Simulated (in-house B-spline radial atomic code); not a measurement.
## OLYP excitations of Rf⁴⁺

Method: OLYP. Computed with a B-spline radial code for spherical atoms: linear response of the closed shell [Rn] 5f14 with the functional's adiabatic kernel; scalar-relativistic (spin-free one-electron X2C), finite nucleus, no spin-orbit coupling, no double excitations, S, P, D and F terms only; shells from n = 4 respond. Only terms of natural parity with L up to 3 were computed.

Spin-orbit coupling is strong here, so these LS terms don't match observed levels.

Command:
```bash
python run_td.py task.json out
```
Settings (radii: box in bohr, nucleus in fm):
```
Z                        104
electrons                100
configuration            [Rn] 5f14
hamiltonian              x2c
method                   optx,lyp
box_radius               19.1
rms_radius               5.95324
intervals                70
```

Run time, properties included: 11 s on 1 thread of Arm Neoverse N1, with other jobs on the host.

The lowest states, in the order of their Tamm-Dancoff energies; the method's threshold (minus the highest occupied level) is 56.40 eV. Labels give the largest channel, * marks a mixed state, and oscillator strengths are full-response dipole values. Semilocal kernels can invert the small singlet-triplet splittings of Rydberg terms. Energies in eV:

```
      state  full response  Tamm-Dancoff  oscillator strength
 5f → 6d 3P         19.688        19.751                    -
 5f → 7s 3F         19.801        19.814                    -
 5f → 7s 1F         20.009        20.014                    -
 5f → 6d 3F              ?             ?                    -
 5f → 6d 1F         20.723        20.737                    -
 5f → 6d 1P         22.136        22.439                0.344
 5f → 7p 3D         29.021        29.026                    -
 5f → 7p 1D              ?             ?                    -
 6p → 6d 3P          34.60         34.70                    -
 6p → 6d 3F          35.14         35.21                    -
 6p → 7s 3P          35.69         35.70                    -
 6p → 7s 1P          36.05         36.08                0.279
 6p → 6d 1F          36.77         36.81                    -
 5f → 8s 3F          38.90         38.90                    -
 5f → 8s 1F          38.96         38.96                    -
5f → 7d 1P*          39.10         39.18                0.847
```

(1) Where does 5f → 6d 3F lie?

(2) Where does 5f → 7p 1D lie?

(3) How large is the singlet-triplet splitting of 5f → 7s (F terms) in Tamm-Dancoff?

(4) What polarisabilities and dispersion coefficient does the method give?

## Answers

(1) At 20.111 eV in full response, 20.133 eV in Tamm-Dancoff.

(2) At 29.335 eV in full response, 29.351 eV in Tamm-Dancoff.

(3) 0.2 eV, from the unrounded values.

(4) Dipole 4.444 bohr³, quadrupole 7.231 bohr⁵, C6 28.32 hartree·bohr⁶ for two such species.
